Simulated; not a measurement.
Reaction (formal exchange of groups at the Sn–C bond): `CC[CH2][SnH3]` + `NC[S][AlH2]` → `[AlH2][S][SnH3]` + `CCCCN`

Isolated molecules relaxed with PBE0-D4/def2-TZVP; ΔE leaves out vibrations. CCSD(T)/CBS adds triple-zeta CCSD(T) − MP2 to the extrapolated MP2 energy (def2 sets, frozen cores). Functionals use def2-TZVPP. def2 core potentials past Kr. For Sn outer-core shells are correlated without core-valence functions, which leaves a few kJ/mol of doubt a bond. Each species was taken in one conformer, which may not be the lowest.

`CC[CH2][SnH3]`:

Cartesian coordinates in Å:
```
C -0.669 -2.008 -0.427
C -0.130 -0.805 0.331
C -0.024 0.438 -0.541
Sn 0.730 2.155 0.507
H -0.737 -2.889 0.217
H -1.668 -1.806 -0.823
H -0.023 -2.260 -1.272
H -0.778 -0.600 1.192
H 0.853 -1.051 0.748
H -1.002 0.707 -0.953
H 0.636 0.257 -1.395
H 2.294 1.822 1.114
H -0.297 2.523 1.826
H 0.815 3.517 -0.524
```

`NC[S][AlH2]`:

Cartesian coordinates in Å:
```
N -1.128 1.450 0.288
C -0.711 0.130 0.680
S -0.769 -1.005 -0.757
Al 1.341 -1.360 -1.104
H -0.435 1.894 -0.301
H -1.280 2.036 1.100
H -1.428 -0.263 1.403
H 0.289 0.064 1.126
H 1.751 -2.333 -2.280
H 2.370 -0.613 -0.155
```

`[AlH2][S][SnH3]`:

```xyz
8

Al    0.886   -1.103   -1.361
S     1.554    0.255    0.194
Sn   -0.596    0.886    1.086
H    -0.672   -1.342   -1.536
H     1.981   -1.801   -2.260
H    -1.516    1.625   -0.144
H    -0.252    1.983    2.342
H    -1.384   -0.504    1.679
```

`CCCCN`:

```xyz
16

C     1.560   -0.721   -0.839
C     1.046   -0.373    0.548
C    -0.456   -0.566    0.712
C    -1.311    0.301   -0.199
N    -1.027    1.714    0.004
H     1.158   -0.044   -1.596
H     1.284   -1.742   -1.121
H     2.649   -0.648   -0.884
H     1.298    0.666    0.776
H     1.558   -0.992    1.292
H    -0.734   -0.361    1.753
H    -0.716   -1.615    0.530
H    -1.091    0.064   -1.244
H    -2.369    0.037   -0.039
H    -1.562    2.285   -0.635
H    -1.289    1.994    0.942
```

```csv
species,ωB97M-V energy (Eh)
`CC[CH2][SnH3]`,-334.51829
`NC[S][AlH2]`,-737.07316
`[AlH2][S][SnH3]`,-857.87575
`CCCCN`,-213.75828
```

Problem. Work out ΔE.

Solution. ΔE = (-857.87575) + (-213.75828) − (-334.51829) − (-737.07316) = -0.04258 Eh = -111.8 kJ/mol. CCSD(T)/CBS gives -111.4 kJ/mol.

Largest T1 diagnostic among the species: 0.013.

From PBE to PBE0 (25 % exact exchange), in def2-TZVPP and without D4, ΔE moves by −8.8 kJ/mol. In def2-TZVPP, CCSD(T) changes the Hartree–Fock value by +16.5 kJ/mol (the triples alone add +2.6 kJ/mol) and MP2 changes it by +16.0 kJ/mol.

Wall times of runs on species here (8 to 16 atoms): PBE0-D4/def2-TZVPP single point (4 runs), 1.9 to 4.5 s each on 2 to 4 threads; B97M-V/def2-TZVPP single point (2 runs), 12 to 14 s each on 2 threads; wB97M-V/def2-TZVPP single point (4 runs), 7 to 19 s each on 2 to 4 threads; PBE0-D4/def2-TZVP relaxation (4 runs), 16 to 71 s each on 2 to 4 threads; PBE0-D4/def2-TZVP vibrational analysis (2 runs), 2.3 to 3.1 min each on 2 threads; CCSD(T)/def2-TZVPP single point (4 runs), 96 s to 6 min each on 2 to 4 threads. They ran on Arm Neoverse V1 or Intel Xeon 6975P-C. The hosts were shared with other jobs. The program was a development build.
